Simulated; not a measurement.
Geometry (Å), basis def2-TZVP:
```xyz
4

Lu    -0.03572     0.06494     0.15330
F     -1.52787    -1.18720    -0.35041
F      0.09492     1.59234    -1.14980
F      1.71472    -0.91747     0.29082
```

Output of a run of the program:

```
WARN dft: RAYON_NUM_THREADS=1 ignored (pool sized by the plan → 1); use --threads N
Functional definition: B97M-V
integrals: 0.15 GiB planned
1222 factors; their error is unknown
mean field: 1.24 GiB planned
mean field evaluation 1: about -41759.2601 eV, gradient 4.4e1 eV
mean field evaluation 2: about -41749.8212 eV, gradient 1.2e2 eV
mean field evaluation 4: about -41760.7754 eV, gradient 2.2e0 eV
mean field evaluation 8: about -41760.7903 eV, gradient 8.3e-2 eV
mean field evaluation 16: about -41760.7903 eV, gradient 6.9e-5 eV
mean field -41760.79028442 eV, -1534.6807364723 hartree, gradient 6.9e-5 eV, S^2 0.751506; 0 other end points of the search recorded, 0 dependent functions left out
the calculation of the forces begins
reference -41760.79037751 eV, -1534.6807398929 hartree; 36, 35 occupied and 153, 154 virtual orbitals, 1222 factors
Total energy: -41760.79037751 eV, -1534.6807398929 hartree
Atom 0 at    -0.035718     0.064943     0.153302 Å, force     0.108029    -0.196512    -0.463823 eV/Å
Atom 1 at    -1.527868    -1.187198    -0.350407 Å, force     0.321781     0.289746     0.142985 eV/Å
Atom 2 at     0.094920     1.592343    -1.149800 Å, force    -0.036196    -0.323518     0.319359 eV/Å
Atom 3 at     1.714723    -0.917471     0.290823 Å, force    -0.393613     0.230284     0.001479 eV/Å
Dipole moment:     0.011349    -0.020636    -0.048713 e Å
```

Write an input that produces this run.

Several could match; the one computed here: 
Input:
```yaml
crystal:
  periodic: [false, false, false]
  atoms:
    - {symbol: Lu, position_ang: [-0.03571797, 0.06494287, 0.15330214]}
    - {symbol: F, position_ang: [-1.52786790, -1.18719848, -0.35040668]}
    - {symbol: F, position_ang: [0.09492039, 1.59234282, -1.14979992]}
    - {symbol: F, position_ang: [1.71472258, -0.91747144, 0.29082303]}
basis:
  gaussian:
    orbitals: def2-TZVP
hamiltonian:
  xc: {name: B97M-V}
total_charge: -1
magnetization: {spin_polarized: true, initial_magnetization: 1}
output: {forces: true}
```
